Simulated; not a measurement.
Reactions of `[AlH2][CH]=C1C[SiH2]1`.

Gas-phase electronic energies from the program, PBE0-D4/def2-TZVP geometries. CBS: MP2 limit from def2 TZ/QZ plus the TZ coupled-cluster correction, frozen cores. Double bonds are as drawn, so ΔE can hold a change between cis and trans. Functionals use def2-TZVPP. def2 core potentials past Kr. For I outer-core shells are correlated without core-valence functions, which leaves a few kJ/mol of doubt a bond. Each species was taken in one conformer, which may not be the lowest. Close contacts that the SMILES don't draw, and that count in the energies: H···Al 1.82 Å in `[AlH2][SiH2][O][AlH][SiH3]`; Al···I 2.94 Å in `C=C(I)[CH2][AlH2]`.

```json
{"reaction": "`[AlH2]/[CH]=C1/C[SiH2]1` + `C=C[SiH2]S` → `C=C[SiH2][S][AlH2]` + `C=C1C[SiH2]1`", "ωB97X-V (eV)": "-1.16", "r2SCAN-D4 (eV)": "-1.19", "B2PLYP (eV)": "-1.13", "CCSD(T)/CBS(def2) (eV)": "-1.19"}
{"reaction": "`[AlH2]/[CH]=C1/C[SiH2]1` + `NC[SiH2]N` → `NC[SiH2][NH][AlH2]` + `C=C1C[SiH2]1`", "ωB97X-V (eV)": "-0.94", "r2SCAN-D4 (eV)": "-0.94", "B2PLYP (eV)": "-0.97", "CCSD(T)/CBS(def2) (eV)": "-0.96"}
{"reaction": "`[AlH2]/[CH]=C1/C[SiH2]1` + `OP[SiH3]` → `O[P]([AlH2])[SiH3]` + `C=C1C[SiH2]1`", "ωB97X-V (eV)": "-0.30", "r2SCAN-D4 (eV)": "-0.36", "B2PLYP (eV)": "-0.29", "CCSD(T)/CBS(def2) (eV)": "-0.32"}
{"reaction": "`[AlH2]/[CH]=C1/C[SiH2]1` + `[SiH3]S` → `[AlH2][S][SiH3]` + `C=C1C[SiH2]1`", "ωB97X-V (eV)": "-1.17", "r2SCAN-D4 (eV)": "-1.20", "B2PLYP (eV)": "-1.16", "CCSD(T)/CBS(def2) (eV)": "-1.19"}
{"reaction": "`[AlH2]/[CH]=C1/C[SiH2]1` + `NC[SiH2]F` → `NC[SiH2][AlH2]` + `F/C=C1/C[SiH2]1`", "ωB97X-V (eV)": "2.15", "r2SCAN-D4 (eV)": "2.15", "B2PLYP (eV)": "2.28", "CCSD(T)/CBS(def2) (eV)": "2.32"}
{"reaction": "`[AlH2]/[CH]=C1/C[SiH2]1` + `[SiH3][O][AlH][SiH3]` → `[AlH2][SiH2][O][AlH][SiH3]` + `C=C1C[SiH2]1`", "ωB97X-V (eV)": "-0.28", "r2SCAN-D4 (eV)": "-0.49", "B2PLYP (eV)": "-0.07", "CCSD(T)/CBS(def2) (eV)": "-0.28"}
{"reaction": "`[AlH2]/[CH]=C1/C[SiH2]1` + `C=C(C)I` → `C=C(I)[CH2][AlH2]` + `C=C1C[SiH2]1`", "ωB97X-V (eV)": "0.04", "r2SCAN-D4 (eV)": "-0.05", "B2PLYP (eV)": "0.07", "CCSD(T)/CBS(def2) (eV)": "0.00"}
```

Largest T1 diagnostic: 0.015, for `[AlH2][SiH2][O][AlH][SiH3]`.

Wall times of runs on species here (6 to 14 atoms): PBE0-D4/def2-TZVPP single point (17 runs), 1.9 to 7 s each; r2SCAN-D4/def2-TZVPP single point (17 runs), 2.8 to 9.5 s each; wB97X-V/def2-TZVPP single point (17 runs), 4.5 to 16 s each; PBE0-D4/def2-TZVP relaxation (17 runs), 7.5 s to 3.1 min each; CCSD(T)/def2-TZVPP single point (17 runs), 8 s to 16 min each; PBE0-D4/def2-TZVP vibrational analysis (9 runs), 28 s to 5 min each. They ran on 2 to 4 threads of various Arm Neoverse and Intel Xeon processors (where recorded). Some hosts were shared with other jobs. The program was a development build.
